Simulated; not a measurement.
U14+, configuration [Xe] 4f14 5d10 (the NIST ground configuration).

Calculated with a radial shooting solver on a logarithmic mesh with Libxc functionals: non-relativistic Kohn-Sham, LDA (Slater exchange, Perdew-Wang correlation), spin-unpolarised, spherical densities, point nucleus; relativity is left out, which matters for an element this heavy.

Energy parts (hartree):
part                       energy
total                 -25608.5468
kinetic                25601.8885
electron-nucleus      -60104.4080
Hartree                 9310.8002
exchange-correlation    -416.8275

Orbitals (lengths in bohr, moments of r in powers of bohr; r(90%) holds 90 % of the orbital's charge):
| orbital | occ. | eigenvalue (hartree) | r(90%) | <r^4> |
|---|---|---|---|---|
| 1s | 2 | -3697.720 | 0.0292 | 3.283e-07 |
| 2s | 2 | -648.1097 | 0.105 | 0.00005138 |
| 2p | 6 | -627.4417 | 0.0935 | 0.00003183 |
| 3s | 2 | -169.4329 | 0.249 | 0.001653 |
| 3p | 6 | -159.2971 | 0.241 | 0.001433 |
| 3d | 10 | -140.3001 | 0.217 | 0.0009151 |
| 4s | 2 | -48.74216 | 0.520 | 0.03202 |
| 4p | 6 | -44.06742 | 0.525 | 0.03291 |
| 4d | 10 | -35.33836 | 0.532 | 0.03420 |
| 4f | 14 | -23.25214 | 0.536 | 0.03486 |
| 5s | 2 | -16.76084 | 1.05 | 0.5272 |
| 5p | 6 | -14.92007 | 1.09 | 0.6217 |
| 5d | 10 | -11.66662 | 1.21 | 0.9113 |

The highest occupied level is 5d at -317.46 eV. The electron density at the nucleus is 5.612e+05 e/bohr^3. The density falls to 0.001 e/bohr^3 at r = 2.02 bohr. Virial ratio -V/T = 2.00026. For comparison, the ionisation energy in NIST's Atomic Spectra Database is 323 eV (theoretical). In exact Kohn-Sham theory the highest level is minus the ionisation energy; the functional's error, spin-orbit coupling or QED terms that a run lacks, the filling of open shells and the uncertainty of a tabulated value can all part the two.

Timing: the run behind this took 0.14 s of wall time on one thread (processor not recorded).
